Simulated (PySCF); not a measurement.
## C$_{5}$H$_{9}$NO$_{2}$: calculation and literature

Molfile (atoms numbered from 1):
```
C5H9NO2
     RDKit          3D

 17 17  0  0  0  0  0  0  0  0999 V2000
    1.5848    1.1908   -1.3420 O   0  0  0  0  0  0  0  0  0  0  0  0
    1.9557    0.6056   -0.3495 N   0  0  0  0  0  0  0  0  0  0  0  0
    3.1002    0.3099   -0.0993 O   0  0  0  0  0  0  0  0  0  0  0  0
    0.9116    0.1374    0.6338 C   0  0  0  0  0  0  0  0  0  0  0  0
    0.2948   -1.1608    0.0821 C   0  0  0  0  0  0  0  0  0  0  0  0
   -0.9731   -0.7017   -0.6296 C   0  0  0  0  0  0  0  0  0  0  0  0
   -1.5064    0.3767    0.3087 C   0  0  0  0  0  0  0  0  0  0  0  0
   -0.2489    1.1345    0.7595 C   0  0  0  0  0  0  0  0  0  0  0  0
    1.4816   -0.0243    1.5552 H   0  0  0  0  0  0  0  0  0  0  0  0
    0.0377   -1.8013    0.9412 H   0  0  0  0  0  0  0  0  0  0  0  0
    1.0015   -1.7270   -0.5422 H   0  0  0  0  0  0  0  0  0  0  0  0
   -0.7124   -0.2601   -1.6047 H   0  0  0  0  0  0  0  0  0  0  0  0
   -1.6844   -1.5216   -0.8088 H   0  0  0  0  0  0  0  0  0  0  0  0
   -2.2491    1.0375   -0.1616 H   0  0  0  0  0  0  0  0  0  0  0  0
   -1.9973   -0.0968    1.1757 H   0  0  0  0  0  0  0  0  0  0  0  0
   -0.3271    1.5294    1.7822 H   0  0  0  0  0  0  0  0  0  0  0  0
   -0.0537    1.9821    0.0882 H   0  0  0  0  0  0  0  0  0  0  0  0
  1  2  2  0
  2  3  1  0
  2  4  1  0
  4  5  1  0
  5  6  1  0
  6  7  1  0
  7  8  1  0
  8  4  1  0
  4  9  1  0
  5 10  1  0
  5 11  1  0
  6 12  1  0
  6 13  1  0
  7 14  1  0
  7 15  1  0
  8 16  1  0
  8 17  1  0
M  CHG  2   2   1   3  -1
M  END
```

All values are calculated (PySCF 2.14): shielding tensors at HF/pcSseg-1 (GIAO), coordinates at the PBE0-D3(BJ)/def2-SVP level. One computed conformer, isolated molecule, averaged over atoms made equivalent by symmetry, fast rotation or ring inversion, relativity neglected.

Reference values: measured (solution, not stated per compound (mostly CDCl3 or CCl4); Pretsch, Buehlmann, Badertscher, Structure Determination of Organic Compounds, 4th ed. (2009)).
```tsv
atoms	quantity	reference	computed	computed, scaled
C4	δ ¹³C	87.0	81.7	78.3
C5/C8	δ ¹³C	32.6	30.3	30.8
C6/C7	δ ¹³C	24.8	24.6	25.5
```

Computed shifts are σ(ref) − σ with the named reference compound (TMS for H and C) calculated as an isolated molecule at the same level. The measured values may be among those fitted. Expected solution values come from regression of measured δ (H and C: mostly CDCl3, vs TMS) on computed σ: ¹³C: δ = 179.24 − 0.925σ (rms 2.1 ppm, 47 shifts, 3.7 ppm with the 4 outliers that the fit left out). Occasional misses reach two or three times the rms, and more in compound classes unlike the fitted ones.

**Question.** How far are the unscaled ¹³C shifts from the references?

**Answer.** Mean signed difference -2.60 ppm, mean absolute 2.60 ppm over 3 comparisons; the largest is -5.3 ppm at C4 (sp3 CH bonded to N).

The HF/pcSseg-1 NMR shielding run behind this (17 atoms in its input) took 10 s on one thread of Arm Neoverse V2, with a peak memory of 1.1 GiB. The host was shared with other jobs.
